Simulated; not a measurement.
Geometry optimisation of C$_{2}$H$_{8}$GaNSi, SMILES `C=N[SiH](C)[GaH2]`.

```yaml
crystal:
  periodic: [false, false, false]
  atoms:
    - {symbol: C, position_ang: [-0.361780, 1.603590, 1.507760]}
    - {symbol: N, position_ang: [-0.994780, 0.642790, 1.042140]}
    - {symbol: Si, position_ang: [-0.641640, -0.159920, -0.475010]}
    - {symbol: C, position_ang: [-0.576880, -2.024530, -0.061480]}
    - {symbol: Ga, position_ang: [1.500160, 0.723490, -1.233130]}
    - {symbol: H, position_ang: [0.514420, 2.068240, 0.989600]}
    - {symbol: H, position_ang: [-0.639460, 2.046940, 2.457960]}
    - {symbol: H, position_ang: [-1.855300, 0.146990, -1.264110]}
    - {symbol: H, position_ang: [-1.431010, -2.330650, 0.533490]}
    - {symbol: H, position_ang: [-0.573490, -2.610250, -0.977000]}
    - {symbol: H, position_ang: [0.325430, -2.268500, 0.494960]}
    - {symbol: H, position_ang: [1.862990, 1.402460, -2.662500]}
    - {symbol: H, position_ang: [2.871340, 0.759340, -0.352680]}
basis:
  gaussian: {orbitals: def2-TZVP}
hamiltonian: {xc: pbe0, dispersion: d4}
relax: {f_tol: 0.005, max_steps: 150}
```

```sh
$ dft run in.yaml --threads 4 --pin off --events-out ev --progress --plain --max-ram 10444MiB
```

It prints (some lines left out):

```
Functional definition: PBE0
mean field -63936.35828619 eV, -2349.6178293973 hartree, gradient 5.5e-5 eV, S^2 0.000000; 0 other end points of the search recorded, 0 dependent functions left out
relax step   1: F+E_penalty+E_count = -63936.62933792 eV  Δ(F+E_penalty+E_count) = +0.000e0 eV  max|allowed force component| = 8.590e-1 eV/Å  Δτ_max = 0.0000 Å  (31 SCF iters, accepted)
mean field -63936.47416251 eV, -2349.6220877734 hartree, gradient 8.8e-6 eV, S^2 0.000000; 0 other end points of the search recorded, 0 dependent functions left out
relax step   2: F+E_penalty+E_count = -63936.74380130 eV  Δ(F+E_penalty+E_count) = -1.145e-1 eV  max|allowed force component| = 4.642e-1 eV/Å  Δτ_max = 0.1925 Å  (33 SCF iters, accepted)
mean field -63936.50050823 eV, -2349.6230559610 hartree, gradient 8.1e-6 eV, S^2 0.000000; 0 other end points of the search recorded, 0 dependent functions left out
relax step   3: F+E_penalty+E_count = -63936.77129738 eV  Δ(F+E_penalty+E_count) = -2.750e-2 eV  max|allowed force component| = 2.356e-1 eV/Å  Δτ_max = 0.0599 Å  (33 SCF iters, accepted)
mean field -63936.49229890 eV, -2349.6227542735 hartree, gradient 9.4e-6 eV, S^2 0.000000; 0 other end points of the search recorded, 0 dependent functions left out
relax step   4: F+E_penalty+E_count = -63936.76309078 eV  Δ(F+E_penalty+E_count) = +8.207e-3 eV  max|allowed force component| = 3.800e-1 eV/Å  Δτ_max = 0.0555 Å  (33 SCF iters, rejected (line search))
mean field -63936.50642246 eV, -2349.6232733050 hartree, gradient 7.1e-6 eV, S^2 0.000000; 0 other end points of the search recorded, 0 dependent functions left out
relax step   5: F+E_penalty+E_count = -63936.77714975 eV  Δ(F+E_penalty+E_count) = -5.852e-3 eV  max|allowed force component| = 6.346e-2 eV/Å  Δτ_max = 0.0274 Å  (34 SCF iters, accepted)
mean field -63936.51383085 eV, -2349.6235455581 hartree, gradient 1.7e-5 eV, S^2 0.000000; 0 other end points of the search recorded, 0 dependent functions left out
relax step   6: F+E_penalty+E_count = -63936.78337918 eV  Δ(F+E_penalty+E_count) = -6.229e-3 eV  max|allowed force component| = 9.637e-2 eV/Å  Δτ_max = 0.0999 Å  (32 SCF iters, accepted)
mean field -63936.51625819 eV, -2349.6236347614 hartree, gradient 8.8e-6 eV, S^2 0.000000; 0 other end points of the search recorded, 0 dependent functions left out
relax step   7: F+E_penalty+E_count = -63936.78511821 eV  Δ(F+E_penalty+E_count) = -1.739e-3 eV  max|allowed force component| = 1.001e-1 eV/Å  Δτ_max = 0.0656 Å  (33 SCF iters, accepted)
mean field -63936.49823606 eV, -2349.6229724600 hartree, gradient 9.9e-6 eV, S^2 0.000000; 0 other end points of the search recorded, 0 dependent functions left out
relax step   8: F+E_penalty+E_count = -63936.76765344 eV  Δ(F+E_penalty+E_count) = +1.746e-2 eV  max|allowed force component| = 3.787e-1 eV/Å  Δτ_max = 0.0574 Å  (33 SCF iters, rejected (line search))
mean field -63936.51748861 eV, -2349.6236799784 hartree, gradient 7.1e-6 eV, S^2 0.000000; 0 other end points of the search recorded, 0 dependent functions left out
relax step   9: F+E_penalty+E_count = -63936.78631883 eV  Δ(F+E_penalty+E_count) = -1.201e-3 eV  max|allowed force component| = 7.189e-2 eV/Å  Δτ_max = 0.0287 Å  (35 SCF iters, accepted)
mean field -63936.52064065 eV, -2349.6237958138 hartree, gradient 9.0e-6 eV, S^2 0.000000; 0 other end points of the search recorded, 0 dependent functions left out
relax step  10: F+E_penalty+E_count = -63936.78954835 eV  Δ(F+E_penalty+E_count) = -3.230e-3 eV  max|allowed force component| = 5.125e-2 eV/Å  Δτ_max = 0.0980 Å  (33 SCF iters, accepted)
mean field -63936.52368356 eV, -2349.6239076385 hartree, gradient 1.7e-5 eV, S^2 0.000000; 0 other end points of the search recorded, 0 dependent functions left out
relax step  11: F+E_penalty+E_count = -63936.79246652 eV  Δ(F+E_penalty+E_count) = -2.918e-3 eV  max|allowed force component| = 1.454e-1 eV/Å  Δτ_max = 0.1463 Å  (32 SCF iters, accepted)
mean field -63936.52510651 eV, -2349.6239599309 hartree, gradient 1.2e-5 eV, S^2 0.000000; 0 other end points of the search recorded, 0 dependent functions left out
relax step  12: F+E_penalty+E_count = -63936.79396983 eV  Δ(F+E_penalty+E_count) = -1.503e-3 eV  max|allowed force component| = 2.356e-1 eV/Å  Δτ_max = 0.1313 Å  (32 SCF iters, accepted)
mean field -63936.52918321 eV, -2349.6241097470 hartree, gradient 7.5e-6 eV, S^2 0.000000; 0 other end points of the search recorded, 0 dependent functions left out
relax step  13: F+E_penalty+E_count = -63936.79807765 eV  Δ(F+E_penalty+E_count) = -4.108e-3 eV  max|allowed force component| = 1.735e-1 eV/Å  Δτ_max = 0.0591 Å  (34 SCF iters, accepted)
mean field -63936.53246094 eV, -2349.6242302013 hartree, gradient 1.6e-5 eV, S^2 0.000000; 0 other end points of the search recorded, 0 dependent functions left out
relax step  14: F+E_penalty+E_count = -63936.80145769 eV  Δ(F+E_penalty+E_count) = -3.380e-3 eV  max|allowed force component| = 1.370e-1 eV/Å  Δτ_max = 0.1597 Å  (32 SCF iters, accepted)
mean field -63936.53961015 eV, -2349.6244929300 hartree, gradient 7.8e-6 eV, S^2 0.000000; 0 other end points of the search recorded, 0 dependent functions left out
relax step  15: F+E_penalty+E_count = -63936.80848027 eV  Δ(F+E_penalty+E_count) = -7.023e-3 eV  max|allowed force component| = 9.795e-2 eV/Å  Δτ_max = 0.1775 Å  (33 SCF iters, accepted)
mean field -63936.53773502 eV, -2349.6244240201 hartree, gradient 2.2e-5 eV, S^2 0.000000; 0 other end points of the search recorded, 0 dependent functions left out
relax step  16: F+E_penalty+E_count = -63936.80653754 eV  Δ(F+E_penalty+E_count) = +1.943e-3 eV  max|allowed force component| = 2.255e-1 eV/Å  Δτ_max = 0.1954 Å  (31 SCF iters, rejected (line search))
mean field -63936.52736931 eV, -2349.6240430873 hartree, gradient 2.0e-5 eV, S^2 0.000000; 0 other end points of the search recorded, 0 dependent functions left out
relax step  17: F+E_penalty+E_count = -63936.79683261 eV  Δ(F+E_penalty+E_count) = +1.165e-2 eV  max|allowed force component| = 3.079e-1 eV/Å  Δτ_max = 0.0977 Å  (32 SCF iters, rejected (line search))
mean field -63936.54181885 eV, -2349.6245740981 hartree, gradient 7.4e-6 eV, S^2 0.000000; 0 other end points of the search recorded, 0 dependent functions left out
relax step  18: F+E_penalty+E_count = -63936.81074183 eV  Δ(F+E_penalty+E_count) = -2.262e-3 eV  max|allowed force component| = 1.433e-2 eV/Å  Δτ_max = 0.0478 Å  (33 SCF iters, accepted)
mean field -63936.54349039 eV, -2349.6246355261 hartree, gradient 9.4e-6 eV, S^2 0.000000; 0 other end points of the search recorded, 0 dependent functions left out
relax step  19: F+E_penalty+E_count = -63936.81235494 eV  Δ(F+E_penalty+E_count) = -1.613e-3 eV  max|allowed force component| = 7.634e-2 eV/Å  Δτ_max = 0.0976 Å  (32 SCF iters, accepted)
mean field -63936.54373325 eV, -2349.6246444512 hartree, gradient 9.3e-6 eV, S^2 0.000000; 0 other end points of the search recorded, 0 dependent functions left out
relax step  20: F+E_penalty+E_count = -63936.81248654 eV  Δ(F+E_penalty+E_count) = -1.316e-4 eV  max|allowed force component| = 1.422e-1 eV/Å  Δτ_max = 0.1001 Å  (32 SCF iters, accepted)
mean field -63936.54524120 eV, -2349.6246998673 hartree, gradient 7.4e-6 eV, S^2 0.000000; 0 other end points of the search recorded, 0 dependent functions left out
relax step  21: F+E_penalty+E_count = -63936.81401636 eV  Δ(F+E_penalty+E_count) = -1.530e-3 eV  max|allowed force component| = 1.164e-1 eV/Å  Δτ_max = 0.0395 Å  (33 SCF iters, accepted)
mean field -63936.54430272 eV, -2349.6246653789 hartree, gradient 8.3e-6 eV, S^2 0.000000; 0 other end points of the search recorded, 0 dependent functions left out
relax step  22: F+E_penalty+E_count = -63936.81262220 eV  Δ(F+E_penalty+E_count) = +1.394e-3 eV  max|allowed force component| = 1.380e-1 eV/Å  Δτ_max = 0.2000 Å  (31 SCF iters, rejected (line search))
mean field -63936.54737863 eV, -2349.6247784164 hartree, gradient 1.1e-5 eV, S^2 0.000000; 0 other end points of the search recorded, 0 dependent functions left out
relax step  23: F+E_penalty+E_count = -63936.81596455 eV  Δ(F+E_penalty+E_count) = -1.948e-3 eV  max|allowed force component| = 5.278e-2 eV/Å  Δτ_max = 0.0977 Å  (32 SCF iters, accepted)
mean field -63936.54782078 eV, -2349.6247946650 hartree, gradient 7.5e-6 eV, S^2 0.000000; 0 other end points of the search recorded, 0 dependent functions left out
relax step  24: F+E_penalty+E_count = -63936.81641410 eV  Δ(F+E_penalty+E_count) = -4.496e-4 eV  max|allowed force component| = 4.926e-2 eV/Å  Δτ_max = 0.0514 Å  (34 SCF iters, accepted)
mean field -63936.54811598 eV, -2349.6248055136 hartree, gradient 8.0e-6 eV, S^2 0.000000; 0 other end points of the search recorded, 0 dependent functions left out
relax step  25: F+E_penalty+E_count = -63936.81673342 eV  Δ(F+E_penalty+E_count) = -3.193e-4 eV  max|allowed force component| = 5.917e-2 eV/Å  Δτ_max = 0.0593 Å  (32 SCF iters, accepted)
mean field -63936.54844779 eV, -2349.6248177073 hartree, gradient 7.0e-6 eV, S^2 0.000000; 0 other end points of the search recorded, 0 dependent functions left out
relax step  26: F+E_penalty+E_count = -63936.81706334 eV  Δ(F+E_penalty+E_count) = -3.299e-4 eV  max|allowed force component| = 4.727e-2 eV/Å  Δτ_max = 0.0114 Å  (34 SCF iters, accepted)
mean field -63936.54859885 eV, -2349.6248232585 hartree, gradient 7.2e-6 eV, S^2 0.000000; 0 other end points of the search recorded, 0 dependent functions left out
relax step  27: F+E_penalty+E_count = -63936.81729833 eV  Δ(F+E_penalty+E_count) = -2.350e-4 eV  max|allowed force component| = 3.456e-2 eV/Å  Δτ_max = 0.0317 Å  (34 SCF iters, accepted)
mean field -63936.54857864 eV, -2349.6248225157 hartree, gradient 7.2e-6 eV, S^2 0.000000; 0 other end points of the search recorded, 0 dependent functions left out
relax step  28: F+E_penalty+E_count = -63936.81737236 eV  Δ(F+E_penalty+E_count) = -7.403e-5 eV  max|allowed force component| = 2.878e-2 eV/Å  Δτ_max = 0.0283 Å  (34 SCF iters, accepted)
mean field -63936.54859595 eV, -2349.6248231518 hartree, gradient 7.0e-6 eV, S^2 0.000000; 0 other end points of the search recorded, 0 dependent functions left out
relax step  29: F+E_penalty+E_count = -63936.81740680 eV  Δ(F+E_penalty+E_count) = -3.444e-5 eV  max|allowed force component| = 1.881e-2 eV/Å  Δτ_max = 0.0031 Å  (35 SCF iters, accepted)
mean field -63936.54859830 eV, -2349.6248232385 hartree, gradient 7.0e-6 eV, S^2 0.000000; 0 other end points of the search recorded, 0 dependent functions left out
relax step  30: F+E_penalty+E_count = -63936.81742079 eV  Δ(F+E_penalty+E_count) = -1.399e-5 eV  max|allowed force component| = 1.107e-2 eV/Å  Δτ_max = 0.0010 Å  (35 SCF iters, accepted)
mean field -63936.54858708 eV, -2349.6248228258 hartree, gradient 7.0e-6 eV, S^2 0.000000; 0 other end points of the search recorded, 0 dependent functions left out
relax step  31: F+E_penalty+E_count = -63936.81743033 eV  Δ(F+E_penalty+E_count) = -9.539e-6 eV  max|allowed force component| = 4.177e-3 eV/Å  Δτ_max = 0.0021 Å  (35 SCF iters, accepted)
mean field -63936.54858708 eV, -2349.6248228258 hartree, gradient 7.0e-6 eV, S^2 0.000000; 1 other end points of the search recorded, 0 dependent functions left out
Total energy: -63936.81747004 eV, -2349.6347040924 hartree
Atom 0 at    -0.335572     1.519253     1.767587 Å, force     0.003158     0.004177     0.001830 eV/Å
Atom 1 at    -1.001636     0.650298     1.151303 Å, force    -0.002974    -0.003104    -0.000571 eV/Å
Atom 2 at    -0.564198    -0.063892    -0.391612 Å, force     0.000886    -0.001656    -0.001016 eV/Å
Atom 3 at    -0.591864    -1.922939    -0.165760 Å, force     0.000036     0.000163    -0.001960 eV/Å
Atom 4 at     1.533256     0.691519    -1.361676 Å, force    -0.000753     0.001543     0.000872 eV/Å
Atom 5 at     0.614023     1.947100     1.406488 Å, force    -0.000281    -0.000591    -0.000053 eV/Å
Atom 6 at    -0.688289     1.904624     2.731994 Å, force    -0.000397    -0.000411     0.000014 eV/Å
Atom 7 at    -1.662982     0.319636    -1.328073 Å, force     0.000009     0.000239    -0.000062 eV/Å
Atom 8 at    -1.559270    -2.233279     0.235867 Å, force     0.000143     0.000255     0.000451 eV/Å
Atom 9 at    -0.432764    -2.429538    -1.120710 Å, force    -0.000407     0.000451     0.001628 eV/Å
Atom 10 at     0.185583    -2.249856     0.528304 Å, force    -0.000066     0.000044    -0.000180 eV/Å
Atom 11 at     2.043531     0.059171    -2.714537 Å, force     0.000979    -0.000180    -0.000195 eV/Å
Atom 12 at     2.460180     1.807892    -0.739175 Å, force    -0.000332    -0.000930    -0.000757 eV/Å
Dipole moment:     0.132553    -0.000566     0.108012 e Å
```

Run time 110 s (4 threads of an Intel Xeon Platinum 8488C on a shared host); peak host memory 0.77 GiB.
